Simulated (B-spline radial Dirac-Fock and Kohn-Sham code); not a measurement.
In the model described below, an N5 (4d5/2) vacancy in Pa²⁺, [Rn] 5f2 6d1, lives for 0.11 fs, which corresponds to a natural width of 5.80 eV. Out of 1000 such holes, about 0.51 decay by emitting a photon, 878 by a Coster-Kronig transition that moves the hole within the N shell, and the rest by ordinary Auger emission. The strongest X-ray line is N5-N7 at 354.0 eV, with 71 % of the radiative rate. The strongest electron group is N5-N7O5 near 222 eV, with 23 % of the non-radiative rate. The Coster-Kronig yields by final subshell (the deeper hole where both stay in the shell) are N6 0.166, N7 0.712. Independent-particle models tend to overestimate Coster-Kronig rates.

Level of theory: independent-particle radiative and Coulomb Auger rates from relativistic LDA hole-state orbitals, with Dirac-Fock energies; a radial finite-basis atomic code.

Values without a named source are computed, but for edge energies of neutral atoms, which are taken from tables.
